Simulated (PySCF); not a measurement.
This PySCF input asks for the NMR shieldings of `InChI=1S/C6H12O.Ga.3H/c1-2-6-3-4-7-5-6;;;;/h6H,2-5H2,1H3;;;;/t6-;;;;/m0..../s1`; the geometry comes from PBE0-D3(BJ)/def2-SVP.

```python
import basis_set_exchange as bse
import numpy as np
from pyscf import gto, dft
from pyscf.prop import nmr

atoms = """
C    -2.473909    1.182060    0.077310
C    -1.438242    0.377682   -0.690153
C    -0.795615   -0.750440    0.117290
C     0.179171   -1.598118   -0.737339
C     1.536964   -1.439629   -0.057575
O     1.423157   -0.246443    0.717690
Ga    2.354744    1.521826    0.002965
C     0.100616   -0.245150    1.253137
H    -2.038530    1.685311    0.954863
H    -3.296355    0.541222    0.434727
H    -2.914283    1.966132   -0.556028
H    -0.641170    1.042496   -1.066904
H    -1.908092   -0.066715   -1.583952
H    -1.593596   -1.383375    0.538780
H     0.215223   -1.205735   -1.763944
H    -0.119564   -2.653872   -0.795051
H     1.760587   -2.275306    0.627436
H     2.380514   -1.311580   -0.748410
H     1.462368    2.536587    0.826068
H     2.008347    1.310989   -1.532502
H     3.835274    1.227945    0.463805
H     0.082124   -0.922860    2.123801
H    -0.117194    0.775803    1.591050
"""
names = dict.fromkeys(["C", "O", "Ga", "H"], "pcSseg-1")
basis = {el: gto.basis.parse(bse.get_basis(n, elements=[el], fmt="nwchem")) for el, n in names.items()}
mol = gto.M(atom=atoms, basis=basis, charge=0, verbose=0)
mf = dft.RKS(mol, xc="PBE0")
mf.grids.level = 2
mf.grids.alignment = dft.numint.BLKSIZE   # the property module wants whole blocks of grid points
mf.conv_tol = 1e-9
mf.kernel()

calc = nmr.RKS(mf)   # GIAO
C = mf.mo_coeff
Co = C[:, mf.mo_occ > 0]
resp = mf.gen_response(singlet=True, hermi=2)
def vind(x):   # induced exchange potential for any number of trial vectors
    d = np.einsum("pi,xij,qj->xpq", C, 2 * x.reshape(-1, C.shape[1], Co.shape[1]), Co, optimize=True)
    return np.einsum("xpq,pi,qj->xij", resp(d - d.transpose(0, 2, 1)), C, Co, optimize=True).ravel()
mo1, _ = nmr.rhf.solve_mo1(calc, with_cphf=vind)
sigma = calc.kernel(mo1)
for i, s in enumerate(sigma):   # ppm
    print("%2d %-2s %9.2f" % (i, mol.atom_pure_symbol(i), np.trace(s) / 3))
```

Question: What are the results?

Answer: 
```
 0 C     169.51
 1 C     153.23
 2 C     142.64
 3 C     151.02
 4 C     112.08
 5 O     278.08
 6 Ga   1420.47
 7 C     108.53
 8 H      30.26
 9 H      30.55
10 H      30.01
11 H      29.54
12 H      30.04
13 H      29.52
14 H      29.66
15 H      29.30
16 H      27.96
17 H      27.16
18 H      26.62
19 H      26.58
20 H      26.47
21 H      27.98
22 H      27.11
```

These numbers come from an equivalent density-fitted implementation of the same equations, which agrees with the script to about 0.01 ppm for H and up to a few tenths of a ppm for heavy atoms, so last digits may differ.

Question: Turn these shieldings into chemical shifts. Scale: ¹³C (σref 184.41), ¹H (σref 31.27) vs TMS; ¹⁷O (σref 334.56) vs H2O; ⁷¹Ga (σref 1710.18) against GaH4- (reference shieldings calculated alike).

Answer: Averaging equivalent atoms: C 7: 75.9; C 4: 72.3; C 2: 41.8; C 3: 33.4; C 1: 31.2; C 0: 14.9; O 5: 56.5; Ga 6: 290; H 18/19/20: 4.71; H 22: 4.16; H 17: 4.11; H 16: 3.31; H 21: 3.29; H 15: 1.96; H 13: 1.75; H 11: 1.72; H 14: 1.61; H 12: 1.23; H 8/9/10: 0.99 ppm. Experimental scales use liquid or dissolved standards, which lie at an offset from isolated H2O (liquid H2O: subtract about 36 ppm).

Relativistic effects, spin–orbit coupling among them, are left out; they matter for Ga and for the light atoms bonded to it.

Size and cost of the density-fitted run: 235 basis functions, 73 s wall time on 1 thread of an Arm Neoverse V2, shared host; peak memory 1.2 GiB.
